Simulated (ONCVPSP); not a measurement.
**einsteinium, ONCV: configuration errors across variants**

einsteinium, optimised norm-conserving Vanderbilt (ONCV), made with ONCVPSP 4.0.1 (PBE, non-relativistic). Core [Xe] 4f14 5d10, reference 5f11 6s2 6p6 7s2. Waves: 6s+7s: rc 2.80 bohr, ncon 3, nbas 7, qcut 4.6 1/bohr, 2 projectors; 6p: rc 2.75 bohr, ncon 3, nbas 7, qcut 4.9 1/bohr, 2 projectors, debl 3 Ha; d scattering state at 0.22 Ha: rc 2.60 bohr, ncon 4, nbas 8, qcut 3.7 1/bohr, 2 projectors, debl 3.8 Ha; 5f: rc 0.90 bohr, ncon 4, nbas 8, qcut 14 1/bohr, local. Local part: the f channel. Core correction: Teter function, fcfact 4, rcfact 1.35.

In the d channel the program set the typed energies aside and used 0.050, 3.850 Ha.

All-electron excitation energies from the reference (eV): (1) 5f11 6s2 6p6 7s1 5.525; (2) 5f11 6s2 6p6 7s0 15.824; (3) 5f10 6s2 6p6 7s0 49.626; (4) 5f10 6s2 6p6 6d1 7s1 18.754.

A true bound ghost makes a file unfit for plane-wave use even where its test errors are small: the radial tests pick states by their node count and pass the ghost by.

Errors AE − PS in meV (a dash: test not solved or not reliable):

```tsv
change	(1)	(2)	(3)	(4)	bound ghosts	GHOST(+) flags above zero
base	+0.1	+0.3	+61	-5.0	s, p	s, d
f: rc 0.92	+0.1	+0.3	+61	-4.3	s, p	s, d
f: nproj 1; local potential polynomial inside 0.60 bohr (lpopt 5, dvloc0 0 Ha)	0.0	+0.3	+58	-9.1	s, p, d	p
core correction Teter function, fcfact 1.9, rcfact 1.35	+0.1	+0.4	+66	+0.8	s, p	s, d
```

Problem. Give the same row for: f: rc 1.34.

Solution. +0.1, +0.3, +61, -6.0; bound ghosts: s, p; GHOST(+) flags above zero: s, d.

Timing: 4 timed runs behind this needed 8.6 to 9.3 s of wall time each, on one thread (processor not recorded).
